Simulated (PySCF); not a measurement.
A PySCF script (with the pyscf-properties extension) for the NMR shieldings of `[BH3-][NH2+]C1([CH2][GeH2][CH3])CC1`, C5H16BGeN, on a GFN2-xTB geometry:

```python
import basis_set_exchange as bse
import numpy as np
from pyscf import gto, dft
from pyscf.prop import nmr

atoms = """
B    -2.228476   -1.485345   -0.293549
N    -1.196503   -0.314199   -0.838643
C    -0.575714    0.546285    0.151796
C     0.304703   -0.202236    1.115622
Ge    1.786599   -1.184873    0.230216
C     2.829030    0.015255   -0.942527
C    -1.378252    1.721948    0.614715
C    -0.190943    1.931280   -0.286871
H    -2.995823   -0.943843    0.437818
H    -1.559845   -2.313145    0.249628
H    -2.748031   -1.903436   -1.283622
H    -1.748539    0.242578   -1.483432
H    -0.480290   -0.812246   -1.363747
H     0.731410    0.501012    1.831496
H    -0.308950   -0.907850    1.674565
H     1.287621   -2.355990   -0.570636
H     2.687740   -1.755549    1.291014
H     3.658631   -0.517752   -1.397561
H     2.217551    0.429086   -1.741311
H     3.237827    0.844551   -0.371598
H    -1.299332    2.021524    1.648138
H    -2.366037    1.859853    0.202206
H    -0.373137    2.225832   -1.311206
H     0.697026    2.377025    0.135156
"""
names = dict.fromkeys(["B", "N", "C", "Ge", "H"], "pcSseg-1")
basis = {el: gto.basis.parse(bse.get_basis(n, elements=[el], fmt="nwchem")) for el, n in names.items()}
mol = gto.M(atom=atoms, basis=basis, charge=0, verbose=0)
mf = dft.RKS(mol, xc="PBE0")
mf.grids.level = 2
mf.grids.alignment = dft.numint.BLKSIZE   # the property module wants whole blocks of grid points
mf.conv_tol = 1e-9
mf.kernel()

calc = nmr.RKS(mf)   # GIAO
C = mf.mo_coeff
Co = C[:, mf.mo_occ > 0]
resp = mf.gen_response(singlet=True, hermi=2)
def vind(x):   # induced exchange potential for any number of trial vectors
    d = np.einsum("pi,xij,qj->xpq", C, 2 * x.reshape(-1, C.shape[1], Co.shape[1]), Co, optimize=True)
    return np.einsum("xpq,pi,qj->xij", resp(d - d.transpose(0, 2, 1)), C, Co, optimize=True).ravel()
mo1, _ = nmr.rhf.solve_mo1(calc, with_cphf=vind)
sigma = calc.kernel(mo1)
for i, s in enumerate(sigma):   # ppm
    print("%2d %-2s %9.2f" % (i, mol.atom_pure_symbol(i), np.trace(s) / 3))
```

Q: What are the results?

A: 
```
 0 B     126.60
 1 N     193.12
 2 C     149.61
 3 C     166.56
 4 Ge   1492.98
 5 C     193.71
 6 C     171.16
 7 C     168.56
 8 H      29.85
 9 H      29.64
10 H      29.89
11 H      29.56
12 H      28.17
13 H      31.41
14 H      28.96
15 H      27.47
16 H      27.80
17 H      31.39
18 H      31.43
19 H      31.51
20 H      31.05
21 H      30.85
22 H      31.46
23 H      31.25
```

These numbers come from an equivalent density-fitted implementation of the same equations, which agrees with the script to about 0.01 ppm for H and up to a few tenths of a ppm for heavy atoms, so last digits may differ.

Relativistic effects, spin–orbit coupling among them, are left out; they matter for Ge and for the light atoms bonded to it.

Size and cost of the density-fitted run: 240 basis functions, 120 s wall time on 1 thread of an Arm Neoverse N1, shared host; peak memory 1.1 GiB.
